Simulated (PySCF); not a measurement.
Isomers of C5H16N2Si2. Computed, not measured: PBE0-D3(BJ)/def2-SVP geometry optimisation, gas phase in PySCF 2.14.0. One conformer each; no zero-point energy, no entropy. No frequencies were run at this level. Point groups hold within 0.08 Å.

Task: Rank from lowest to highest electronic energy at this level (kcal/mol).
A. `[CH3:1][C@@H:2]1[CH2:3][SiH2:4][NH:5][Si@H:6]1[N:7]([CH3:8])[CH3:9]` with N5–Si6–N7–C8 49°, C1–C2–C3–Si4 -165°, C2–C3–Si4–N5 29°, C3–Si4–N5–Si6 -9°, Si4–N5–Si6–N7 -132°
B. `[CH3:1][CH2:2][CH2:3][Si@H:4]1[NH:5][Si@@H:6]([CH2:7][CH3:8])[NH:9]1` with C1–C2–C3–Si4 179°, C2–C3–Si4–N5 65°, N5–Si6–C7–C8 166°
C. `[CH3:1][CH2:2][C:3]([CH3:4])([CH3:5])[N:6]1[SiH2:7][NH:8][SiH2:9]1` with C1–C2–C3–C4 -179°, C2–C3–N6–Si7 49°

Result: B (0.0), C (17.4), A (17.7).

As drawn, the lowest has a four-membered ring, which the highest lacks. Neighbours under 2.5 kcal/mol apart (CCC(C)(C)N1[SiH2]N[SiH2]1 and C[C@@H]1C[SiH2]N[Si@H]1N(C)C) can change places with a better method, another conformer or zero-point energy.

```json
{"SMILES": "CCC[Si@H]1N[Si@@H](CC)N1", "E (Eh)": "-887.76496", "E rel (kcal/mol)": "0.0", "dipole (D)": "0.82", "point group": "C1", "A, B, C (MHz)": "2350, 509.5, 481.0"}
{"SMILES": "CCC(C)(C)N1[SiH2]N[SiH2]1", "E (Eh)": "-887.73729", "E rel (kcal/mol)": "17.4", "dipole (D)": "0.13", "point group": "C1", "A, B, C (MHz)": "1648, 905.1, 809.2"}
{"SMILES": "C[C@@H]1C[SiH2]N[Si@H]1N(C)C", "E (Eh)": "-887.73669", "E rel (kcal/mol)": "17.7", "dipole (D)": "0.94", "point group": "C1", "A, B, C (MHz)": "1680, 844.3, 658.5"}
```

Task: How do the relative energies change in single points at PBE0/pcSseg-1 (no added dispersion term) on the same geometries?

Result: 
```
                      SMILES  PBE0-D3(BJ)/def2-SVP (kcal/mol)  PBE0/pcSseg-1 (kcal/mol)  shift
    CCC[Si@H]1N[Si@@H](CC)N1                              0.0                       0.0    0.0
   CCC(C)(C)N1[SiH2]N[SiH2]1                             17.4                      21.0   +3.6
C[C@@H]1C[SiH2]N[Si@H]1N(C)C                             17.7                      21.1   +3.4
```

Each column counts from its own lowest isomer. The order is unchanged; the largest shift is 3.6 kcal/mol.

Wall times with 25 atoms in the input: PBE0/pcSseg-1 NMR shielding (3 runs), 57 s to 2.2 min each; PBE0-D3(BJ)/def2-SVP geometry optimisation (3 runs), 4.5 to 17 min each. They ran on one thread of various AMD EPYC and Arm Neoverse processors. This isn't a like-for-like benchmark. The hosts were shared with other jobs.
